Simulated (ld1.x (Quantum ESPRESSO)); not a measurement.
## rhenium (Re): ultrasoft pseudisation with LDA (PZ), fully relativistic reference atom.

* Element: Re
* Generator: ld1.x (Quantum ESPRESSO) 7.5
* Type: ultrasoft
* Functional: LDA (PZ)
* Relativity: fully relativistic
* Frozen core: [Xe]
* Valence charge: 21
* Reference configuration: 4f14 5d5 6s2 6p0
* Partial waves: 6s (bound): rcut 2.05, rcutus 2.50 bohr; 6s channel at 2.5 Ry: rcut 2.05, rcutus 2.50 bohr; 6p (bound, empty): rcut 2.50, rcutus 2.95 bohr; 6p channel at 0.4 Ry: rcut 2.50, rcutus 2.95 bohr; 5d (bound): rcut 1.70, rcutus 2.15 bohr; 5d channel at -0.1 Ry: rcut 1.70, rcutus 2.15 bohr; 4f (bound): rcut 0.75, rcutus 0.95 bohr; 4f channel at 1.3 Ry: rcut 0.75, rcutus 0.95 bohr
* Local potential: all-electron potential smoothed inside 1.60 bohr (lloc = -2)
* Core correction: none
* Augmentation charge: PSQ, radius 0.55 bohr

Open shells are filled in proportion to 2j + 1 (rel_dist='average').

All-electron outer shells of the reference configuration (LDA (PZ), scalar-relativistic, ld1.x):

```json
{"shell": "5s", "level (eV)": "-85.51", "outermost node (bohr)": "0.52", "outermost maximum (bohr)": "0.93"}
{"shell": "5p", "level (eV)": "-47.21", "outermost node (bohr)": "0.56", "outermost maximum (bohr)": "1.06"}
{"shell": "4f", "level (eV)": "-42.60", "outermost node (bohr)": "–", "outermost maximum (bohr)": "0.41"}
{"shell": "6s", "level (eV)": "-6.16", "outermost node (bohr)": "1.24", "outermost maximum (bohr)": "2.54"}
{"shell": "5d", "level (eV)": "-5.57", "outermost node (bohr)": "0.62", "outermost maximum (bohr)": "1.43"}
{"shell": "6p", "level (eV)": "-1.44", "outermost node (bohr)": "1.48", "outermost maximum (bohr)": "3.61"}
```

(1) Is a potential produced?

## Answers

(1) No. ld1.x (Quantum ESPRESSO) 7.5 stopped with "chargeps: negative rho": the spherical valence density built from the smooth waves and the augmentation charge turned negative at some radius.

Timing: the calculation behind this lasted 0.27 s of wall time on one thread (processor not recorded).
